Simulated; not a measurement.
Reactions of CH₉AlSi₂ (`[SiH3][CH2][AlH][SiH3]`).

Gas-phase electronic energies from the program, PBE0-D4/def2-TZVP geometries. CCSD(T)/CBS adds triple-zeta CCSD(T) − MP2 to the extrapolated MP2 energy (def2 sets, frozen cores). This one scheme is used for every species. Functionals use def2-TZVPP. def2 core potentials past Kr. For Ge, Sn outer-core shells are correlated without core-valence functions, which leaves a few kJ/mol of doubt a bond. Scalar relativity is left out up to krypton. One conformer a species, not always the lowest.

| reaction | CCSD/CBS(def2) (eV) | ωB97M-V (eV) | PBE0-D4 (eV) |
| --- | --- | --- | --- |
| `[SiH3][CH2][AlH][SiH3]` + HCl → `[SiH3][AlH][Cl]` + `C[SiH3]` | -1.70 | -1.69 | -1.66 |
| `[SiH3][CH2][AlH][SiH3]` + H₂O → `[OH][AlH][SiH3]` + `C[SiH3]` | -1.38 | -1.39 | -1.31 |
| `[SiH3][CH2][AlH][SiH3]` → `[CH3][Al]([SiH3])[SiH3]` | -0.01 | 0.04 | -0.12 |
| `[SiH3][CH2][AlH][SiH3]` → `[CH3][AlH][SiH3]` + `[SiH2]` | 2.48 | 2.47 | 2.64 |
| `[SiH3][CH2][AlH][SiH3]` + `[SiH3][NH][AlH][Cl]` → `[SiH3][N]([SiH3])[AlH][Cl]` + `[CH3][AlH][SiH3]` | -0.49 | -0.49 | -0.46 |
| `[SiH3][CH2][AlH][SiH3]` + `CC#CS` → `CC#CS[SiH3]` + `[AlH2][CH2][SiH3]` | -0.57 | -0.62 | -0.50 |
| `[SiH3][CH2][AlH][SiH3]` + NH₃ → `[NH2][AlH][CH2][SiH3]` + SiH₄ | -1.04 | -1.09 | -0.89 |
| `[SiH3][CH2][AlH][SiH3]` + BH₃ → `[BH2][AlH][CH2][SiH3]` + SiH₄ | 0.27 | 0.25 | 0.31 |
| `[SiH3][CH2][AlH][SiH3]` + `[OH][SnH3]` → `[SiH3]C[O][SnH3]` + `[AlH2][SiH3]` | 1.28 | 1.27 | 1.28 |
| `[SiH3][CH2][AlH][SiH3]` + `[OH][Ge][O][SiH3]` → `[SiH3][O][Ge][O][SiH3]` + `[CH3][AlH][SiH3]` | -0.96 | -0.92 | -0.84 |

(1) Give the CCSD(T)/CBS values in the same order. (Estimate.)

Largest T1 diagnostic: 0.015, for `[OH][Ge][O][SiH3]`.

## Answers

(1) Computed: -1.68, -1.36, -0.01, 2.53, -0.50, -0.58, -1.03, 0.28, 1.29, -0.93 eV.

Wall times of runs on species here (2 to 13 atoms): PBE0-D4/def2-TZVPP single point (24 runs), 0.2 to 9.5 s each on 2 to 4 threads, plus one NVIDIA H100 GPU for 3 of the runs; PBE0-D4/def2-TZVP vibrational analysis (21 runs), 0.8 s to 3.5 min each on 2 to 4 threads, plus one NVIDIA H100 GPU for 3 of the runs. They ran on various AMD EPYC, Arm Neoverse and Intel Xeon processors (where recorded). Some hosts and some GPUs were shared, so the times are rough. The program was a development build.
